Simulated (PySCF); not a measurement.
Order these species by their calculated properties.

All species are isolated and taken at one optimised geometry, non-relativistic unless stated. Electronic properties by PySCF.

The conformers computed, where there is a choice (atom-mapped SMILES and torsion angles):
- `[CH3:1][c:2]1[s:3][c:4]([S:5](=[O:6])(=[O:7])[Cl:8])[cH:9][c:10]1[Cl:11]`: S3–C4–S5–O6 160°
- `[NH2:1][C:2](=[O:3])[C:4]1=[CH:5][SiH2:6][C:7]1([SiH3:8])[SiH3:9]`: N1–C2–C4–C5 33°, H–N1–C2–O3 180°, H–N1–C2–O3 1°
- `[CH3:1][O:2][SiH:3]([C:4]#[C:5][CH2:6][NH2:7])[O:8][CH3:9]`: C1–O2–Si3–C4 57°, O2–Si3–O8–C9 -57°, H–N7–C6–C5 -59°, H–N7–C6–C5 59°
- `[OH:1][C:2]1[CH:3]=[CH:4][CH2:5]1`: H–O1–C2–C3 0°
- `[O:1]=[C:2]([SiH2:3][N:4]([SiH3:5])[SiH3:6])[CH:7]1[CH2:8][CH2:9]1`: O1–C2–Si3–N4 -6°, C2–Si3–N4–Si5 5°, O1–C2–C7–C8 -153°
- `[CH3:1][CH2:2][c:3]1[cH:4][c:5]([CH3:6])[cH:7][n:8][n:9]1`: C1–C2–C3–C4 81°
- `[CH3:1][O:2][SiH2:3][C:4](=[O:5])[NH:6][CH:7]1[CH2:8][CH2:9]1`: C1–O2–Si3–C4 180°, O2–Si3–C4–O5 -179°, Si3–C4–N6–C7 180°, C4–N6–C7–C8 -144°
- `[CH3:1][C:2]([CH3:3])([CH3:4])[P@@:5]1(=[O:6])[CH:7]=[C:8]1[F:9]`: C1–C2–P5–O6 58°

The conformers of `O=[P@]12CC[C@H](CC1)C2` and `C[SiH2]CCC(=O)C(N)=O` aren't listed.

Question: Rank by HOMO–LUMO gap, lowest first (PBE0/pcSseg-1 at GFN2-xTB geometries).
A. `CO[SiH](C#CCN)OC`
B. `NC(=O)C1=C[SiH2]C1([SiH3])[SiH3]`
C. `Cc1sc(S(=O)(=O)Cl)cc1Cl`
D. `O=[P@]12CC[C@H](CC1)C2`

Answer: C (5.34 eV), B (5.75 eV), A (7.25 eV), D (8.17 eV).

Question: Rank by smallest rotational constant, lowest first (GFN2-xTB).
A. `NC(=O)C1=C[SiH2]C1([SiH3])[SiH3]`
B. `O[C]1C=CC1` [radical]
C. `O=C1[CH]CC1` [radical]
D. `Cc1sc(S(=O)(=O)Cl)cc1Cl`
E. `O=C([SiH2]N([SiH3])[SiH3])C1CC1`

Answer: D (0.339 GHz), E (0.470 GHz), A (0.771 GHz), B (3.591 GHz), C (3.705 GHz).

Question: Rank by dipole moment, highest first (PBE0/pcSseg-1 at GFN2-xTB geometries).
A. `C1CC1NC([SiH2]OC)=O`
B. `Cc1sc(S(=O)(=O)Cl)cc1Cl`
C. `[P@@]1(C(=C1)F)(C(C)(C)C)=O`
D. `n1cc(cc(n1)CC)C`

Answer: B (4.84 D), D (4.43 D), A (4.27 D), C (3.94 D).

Give the two extremes of that set in atomic units.

`CC(C)(C)[P@@]1(=O)C=C1F`: 1.55 au; `Cc1sc(S(=O)(=O)Cl)cc1Cl`: 1.91 au.

Question: Rank by HOMO energy, highest first (PBE0/pcSseg-1 at GFN2-xTB geometries).
A. `CCC1=NN=CC(C)=C1`
B. `Clc1c(sc(S(=O)(Cl)=O)c1)C`
C. `CC([P@@]1(=O)C=C1F)(C)C`
D. `C[SiH2]CCC(=O)C(N)=O`

Answer: A (-6.42 eV), D (-7.24 eV), B (-7.64 eV), C (-7.83 eV).

Cost: 11 timed runs behind this (inputs of 10 to 22 atoms) needed 24 s to 3.1 min of wall time each (median 54 s), on one thread of various AMD EPYC, Arm Neoverse and Intel Xeon processors (where recorded). Some hosts were shared with other jobs.
